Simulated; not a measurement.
Basis-set extrapolation for C$_{2}$H$_{5}$BO$_{2}$S, SMILES `OB1OCCS1` (PBE0-D4/def2-TZVP geometry, frozen core). Multiplicity 1, RHF reference.

```
                      def2-TZVPP   def2-QZVPP
                 HF  -650.839464  -650.862328
    MP2 correlation    -1.071447    -1.153035
CCSD(T) correlation    -1.153856      not run
```

Energies in hartree. Use E(X) = E(∞) + A·exp(−7.88·√X) for Hartree–Fock and E(X) = E(∞) + B·X^(−2.97) for correlation, with X = 3 and 4, and add CCSD(T) minus MP2 of the smaller set to the MP2 limit.

**Question.** What is the CCSD(T) energy at the basis-set limit?

**Answer.** HF limit: -650.862328 + (-0.022864) × 0.13774 = -650.86548. MP2 limit: -1.153035 + (-0.081588) × 0.74074 = -1.21347. Higher-order term: -1.153856 − (-1.071447) = -0.08241. Total: -652.16136 hartree, 105.4 kcal/mol below CCSD(T)/def2-TZVPP.

Wall-clock times of runs on this molecule (11 atoms): PBE0-D4/def2-TZVPP single point, 2 s; MP2/def2-QZVPP single point, 16 s; PBE0-D4/def2-TZVP relaxation, 20 s; PBE0-D4/def2-TZVP vibrational analysis, 2 min. They ran on 4 threads (processor not recorded). The program was a development build.
